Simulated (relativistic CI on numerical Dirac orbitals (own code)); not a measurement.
Db55+: q coefficients and field-shift factors

Computed by Dirac-Coulomb-Breit CI, orbitals from a KLI potential per configuration, derivatives by finite differences, unscaled Slater integrals, QED left out (own radial code, finite nucleus).

Configurations in the expansion (outside the closed core [Ar] 3d10 4p6 4d10): 4s2 4f4, 4s2 4f3 5s, 4s2 4f3 5p, 4s2 4f2 5s2, 4s 4f5, 4f4 5s2. Levels of other configurations are missing.

With x = (α/α₀)² − 1 an excitation energy changes as ω = ω₀ + qx; K = 2q/ω₀ is the relative enhancement. Terms are leading LS components, so labels can repeat. The field-shift factor is F = δν/δ⟨r²⟩ for the transition from the lowest level.

Lowest level 4s2 4f4 3H_4.

| Level | ω₀ (cm⁻¹) | q (cm⁻¹) | K | F (GHz/fm²) |
| --- | --- | --- | --- | --- |
| 4s2 4f4 3F_2 | 58776 | -4109 | -0.14 | 1.72 |
| 4s2 4f4 3P_0 | 184572 | 4950 | 0.0536 | 9.3 |
| 4s2 4f4 5I_5 | 207695 | 228200 | 2.2 | 51.9 |
| 4s2 4f4 5I_4 | 241171 | 220300 | 1.83 | 51.9 |
| 4s2 4f4 5F_1 | 255697 | 226500 | 1.77 | 53.5 |
| 4s2 4f4 3K_6 | 258415 | 230800 | 1.79 | 55.1 |
| 4s2 4f4 3L_7 | 266243 | 221200 | 1.66 | 53.9 |
| 4s2 4f4 3M_8 | 270879 | 214900 | 1.59 | 53.1 |
| 4s2 4f4 3G_3 | 271126 | 223600 | 1.65 | 53.9 |
| 4s2 4f4 5G_2 | 276096 | 224300 | 1.62 | 54.2 |
| 4s2 4f4 5G_3 | 284150 | 226200 | 1.59 | 54.9 |
| 4s2 4f4 3P_2 | 297864 | 230700 | 1.55 | 56.5 |
| 4s2 4f4 3I_5 | 318694 | 226900 | 1.42 | 57 |
| 4s2 4f4 3F_4 | 353695 | 227100 | 1.28 | 58.4 |
| 4s2 4f4 5D_1 | 381940 | 233300 | 1.22 | 60.7 |
| 4s2 4f4 5G_4 | 405821 | 253100 | 1.25 | 65.8 |
| 4s2 4f4 3H_6 | 408435 | 233000 | 1.14 | 62.5 |
| 4s2 4f4 3G_5 | 437199 | 262800 | 1.2 | 69.1 |
| 4s2 4f4 3F_3 | 440340 | 252800 | 1.15 | 67.1 |
| 4s2 4f4 5D_2 | 441277 | 258900 | 1.17 | 68.4 |
| 4s2 4f4 5I_6 | 447190 | 445200 | 1.99 | 103 |
| 4s2 4f4 5I_7 | 474878 | 453500 | 1.91 | 106 |
| 4s2 4f4 3M_8 | 487053 | 448500 | 1.84 | 106 |

At this charge energies of transitions that change n are usually good to better than 1 %, and those within a shell (Δn = 0) to a few per cent.
